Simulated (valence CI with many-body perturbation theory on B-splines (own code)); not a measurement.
## Run record, Mc XCV

Calculated by relativistic CI+MBPT: three valence electrons over a frozen Dirac-Fock core [Ar], a basis of 6 s, 6 p, 5 d, 5 f, 1 g functions for each j, with the one-electron correlation potential Σ1 (screened to all orders), the two-electron term Σ2, the three-electron term Σ3, Breit, model QED; selected single and double excitations, second order for the rest, scaled by the run's own slope (own B-spline code, finite nucleus).

Command, and the settings that its task file holds:

```sh
python run_cv.py task.json out
```

```
atom Mc  Z=115  mass_number=290  rms_radius_fm=6.1036
core [Ar]
valence 3d3
avg = 1
basis = S
breit = 1
cap = 10000
capref = 1200
cscale = 1
de = 0.0
dress = 0
eps = 2e-08
extrap = 1
h = 0.33
hh = 1
l2 = 3
lcore = 6
maxit = 60
n2 = 5
natural = 1
nlev = 20
nno = [3, 3, 3, 3, 1]
nroot = 26
nsp = [3, 3, 2, 2, 0]
pt2 = 1
qed = 1
rpa = 1
s1 = 1
s2 = 1
s3 = 1
screen = 1
tol = 0.001
whole = 1
```

It took 19 s on 1 thread of Arm Neoverse N1 (shared host).

Log. The first blocks belong to the next ion, which gives the ionisation energy. Fields: 2J, parity (1 odd), roots, reference size, generating configurations, candidates as configurations/state functions, variational space P, stored matrix elements, Davidson steps; e2 is the range of second-order energies in hartree. The first line gives the box (bohr), its intervals, the orbitals and the steps of their self-consistent field. Window is the range of levels sought, series limit the energy at which the first omitted orbital would enter, core excitation an estimate of the first excitation out of the core, left out the lowest levels not solved, and shifts from estimates the range by which levels moved from their first estimate, all in cm⁻¹.

```
rmax 1.2 intervals 47 orbitals 40 references ['3d3', '3d2 4s', '3d2 4p'] scf 2 t 0.9
2J=4 par=0 roots 2 ref 42 generators 2 cand 293/293 P 310/310 nnz 0 it 0
2J=4 par=0 roots 2 ref 42 generators 2 cand 25/25 P 331/331 nnz 0 it 0
   second order: generators 2 cand 4/4 e2 -0.00000 -0.00000
2J=0 par=0 roots 2 ref 17 generators 2 cand 108/108 P 123/123 nnz 0 it 0
2J=0 par=0 roots 2 ref 17 generators 2 cand 2/2 P 125/125 nnz 0 it 0
   second order: generators 2 cand 0/0 e2 -0.00000 -0.00000
reference levels 423, estimated 6, window 3426915 1/cm; series limit 80851926, core excitation 4283643
2J=3 par=0 roots 2 ref 36 generators 2 cand 346/843 P 607/1493 nnz 0 it 2
2J=3 par=0 roots 2 ref 36 generators 3 cand 204/456 P 676/1679 nnz 0 it 3
   second order: generators 3 cand 135/270 e2 -0.00000 -0.00000
left out: unestimated 5050134, estimated 4522328, shifts from estimates 0 to 0
operators 1.5
```

The Davidson iterations converged.

The last digits are not significant, and no measured levels were compared; by estimate large intervals hold to a few tenths of a per cent, small ones and those within an open d or f shell to about a per cent. The list stops below the first excitations out of the core. Only levels of the ground parity were solved; by the run's estimate the other parity begins above the list, which can be wrong where configurations are misplaced. The start configuration was taken from a lighter ion of the sequence.

```
Valence energy                            : -1715.538 hartree
Ionisation energy                         : 15303 eV
Reference configurations for the orbitals : 3d3, 3d2 4s, 3d2 4p
Radial orbitals                           : 40
Box radius                                : 1.206 bohr
Largest variational space                 : 1679
Lowest levels                             : (3d3/2^3) J=3/2 0.0 cm⁻¹
```

Levels are named by their leading jj configuration (3d3/2^4 stands for four electrons in 3d with j = 3/2), which in mixed levels can hold well under half, so a name can repeat and another be missing.
